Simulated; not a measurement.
Reactions of `N[SiH](O)O`.

Gas-phase electronic energies from the program, PBE0-D4/def2-TZVP geometries. CCSD(T)/CBS adds triple-zeta CCSD(T) − MP2 to the extrapolated MP2 energy (def2 sets, frozen cores). Small cases extrapolate CCSD(T) itself. Functionals use def2-TZVPP. No spin–orbit coupling; open shells (•) take unrestricted orbitals. Each species was taken in one conformer, which may not be the lowest.

```csv
reaction,B2PLYP (kJ/mol),r2SCAN-D4 (kJ/mol),PBE-D4 (kJ/mol),CCSD(T)/CBS(def2) (kJ/mol)
`N[SiH](O)O` + `N[SiH](F)F` → `N[SiH](F)[Si](N)(O)O` + H–F,182,172,143,172
`N[SiH](O)O` → `NO` + `O[SiH]`,596,615,567,612
`N[SiH](O)O` + `COCOC=O` → `N[Si](O)(O)C=O` + `COCO`,49,54,47,40
`N[SiH](O)O` + `N[SiH2]O[SiH3]` → `N[SiH2]O[SiH](N)O` + silanol,1,-5,-6,-3
`N[SiH](O)O` + `O[SiH](Cl)O[Si](O)(F)F` → `O[SiH](O)O[SiH](O)Cl` + `N[Si](O)(F)F`,-9,-9,-9,-8
`N[SiH](O)O` → `[OH]`• + `N[SiH]O`•,567,555,559,587
`N[SiH](O)O` + `F[C](F)F`• → `N[Si](O)O`• + trifluoromethane,-50,-50,-59,-54
`N[SiH](O)O` + `CO[SiH2]O[SiH](O)F` → `N[SiH](O)F` + `CO[SiH2]O[SiH](O)O`,-3,-3,-3,-2
`N[SiH](O)O` + `O[SiH](O)F` → `O[SiH](O)O[SiH](O)F` + NH₃,-68,-69,-63,-70
```

Largest T1 diagnostic: 0.016, for `O[SiH]`.

Extrapolated directly: `N[SiH](O)O` → `NO` + `O[SiH]`.

Wall-clock times of runs on species here: PBE0-D4/def2-TZVP vibrational analysis (19 runs), 1.2 s to 3.9 min each. They ran on 2 to 4 threads of various AMD EPYC and Arm Neoverse processors (where recorded), plus one NVIDIA H100 GPU for one of the runs. Some shared hosts and GPUs; development build.
